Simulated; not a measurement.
All-electron atom: neutral moscovium in [Rn] 5f14 6d10 7s2 7p3 (a chosen configuration; the ground configuration is not known). Method: scalar-relativistic Kohn-Sham, PBE, spin-polarised, spherical densities, finite nucleus; open shells are filled with parallel spins first (spin-orbit coupling, left out, can overturn this in heavy ions); Fermi nuclear charge, rms radius 6.1 fm (estimated from 0.836 A^(1/3) + 0.57 fm); computed with a radial shooting solver on a logarithmic mesh with Libxc functionals.

Unscreened Slater integrals over Kohn-Sham orbitals (eV). They are taken over the spin-up orbitals.

integral     value
F0(7p,7p)   7.6100
F2(7p,7p)   4.0879
F0(7p,7s)   8.9400
G1(7p,7s)   4.1651
F0(7p,6d)   9.4284
F2(7p,6d)   3.0554
G1(7p,6d)   1.3207
G3(7p,6d)   1.0498
F0(7p,6p)   9.7064
F2(7p,6p)   2.1387
G0(7p,6p)  0.30306
G2(7p,6p)  0.42315
F0(7s,7s)   11.841
F0(7s,6d)   13.416
G2(7s,6d)   4.4979
F0(7s,6p)   14.315
G1(7s,6p)   1.7333
F0(6d,6d)   16.623
F2(6d,6d)   8.8825
F4(6d,6d)   5.9905
F0(6d,6p)   18.861
F2(6d,6p)   9.4272
G1(6d,6p)   10.693
G3(6d,6p)   6.7731
F0(6p,6p)   22.695
F2(6p,6p)   12.454

Derived for the open shells (J is the average intra-shell exchange parameter used in DFT+U). 7p: J = F2/5 = 0.8176 eV.

Time and hardware: the calculation behind this took 0.44 s of wall time on one thread (processor not recorded).
